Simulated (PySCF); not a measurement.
Species: In(NHMe2)Cl3, C₂H₇Cl₃InN.
Bonds: In1–N2, In1–Cl12, In1–Cl13, In1–Cl14, N2–C3, N2–C4. Hydrogens: H5 on N2; H6, H7, H8 on C3; H9, H10, H11 on C4.

Theory: PySCF, PBE0-D3(BJ)/def2-SVP geometry optimisation, gas phase, def2 core potentials past Kr.

**Question.** How far are the bound atoms from In1?

**Answer.** 4 atoms: N2 2.283 Å, Cl13 2.348 Å, Cl12 2.352 Å, Cl14 2.353 Å. The nearest atom not counted as bound is H5, at 2.74 Å.

**Question.** List the angles at In1.

**Answer.** 
```tsv
angle	degrees	distance of the outer atoms (Å)
Cl12–In1–Cl13	119.4	4.06
Cl12–In1–Cl14	118.2	4.04
Cl13–In1–Cl14	115.9	3.99
N2–In1–Cl12	100.0	3.55
N2–In1–Cl13	99.1	3.52
N2–In1–Cl14	96.2	3.45
```

**Question.** Describe the arrangement about In1 in numbers.

**Answer.** Angles from 96.2° to 119.4°; τ4 = (360° − α − β)/141° = 0.87 with α and β the two widest (0 for a square, 1 for a tetrahedron).

**Question.** What are the other bond lengths?

**Answer.** N2–C3, N2–C4 1.466 Å; N2–H5 1.022 Å; C3–H6 and 5 like bonds 1.100 Å.

**Question.** Give some angles away from the centre.

**Answer.** In1–N2–C3 109.6°, C3–N2–C4 113.7°.

Point group: near Cs, missed by 0.08 Å at most; the miss may be what the optimiser left on a soft mode. Charge 0, singlet. Whether it is a minimum is left open (no frequencies).

Timing: the PBE0-D3(BJ)/def2-SVP geometry optimisation behind this (14 atoms in its input) took 85 s on one thread of AMD EPYC 9R45, with a peak memory of 0.67 GiB. The host was shared, so the time is rough.
